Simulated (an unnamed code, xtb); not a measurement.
One start, two levels: GeCl3(OH), start shape: square planar, trans Cl/Cl, Cl/O.

```xyz
6

Ge    -0.0290    -0.3230     0.1074
O     -0.1233     0.9921    -1.0997
H      0.1267     1.8695    -0.7704
Cl    -2.0549     0.0446     0.6662
Cl     0.0836    -1.8926     1.5481
Cl     1.9970    -0.6906    -0.4514
```
Charge 0, spin multiplicity 1.

With GFN2-xTB as run in xtb the first stationary point (minimum) lies 43.0 kcal/mol below the start; the intended bonds are there, in a shape that is tetrahedral; point group Cs.

Question: What does PBE0/def2-TZVP, restricted in the unnamed code give from the same start?

Answer: The same connectivity: the first stationary point (first-order saddle, 101i cm⁻¹; Cs, tetrahedral, probably held by the symmetry of the start) lies 58.4 kcal/mol below the start; after following the imaginary mode down by a further 0.18 kcal/mol, the intended bonds are there, in a shape that is tetrahedral; point group Cs.
Distances (Å): Ge1–O2 1.747, Ge1–Cl4 2.125, Ge1–Cl5 2.125, Ge1–Cl6 2.109, O2–H3 0.962; angles (°): O2–Ge1–Cl4 110.9, O2–Ge1–Cl5 110.9, O2–Ge1–Cl6 106.2, Cl4–Ge1–Cl5 108.1, Cl4–Ge1–Cl6 110.4, Cl5–Ge1–Cl6 110.4, Ge1–O2–H3 112.8.  Bonds are judged by distance (1.2 times the sum of covalent radii, 1.32 for bridging hydrogen, 1.5 where pieces are held stiffly; atoms across a flat four-ring of two O, N, S or halogen bridges, and doubly bridged s-block atoms, are not joined).
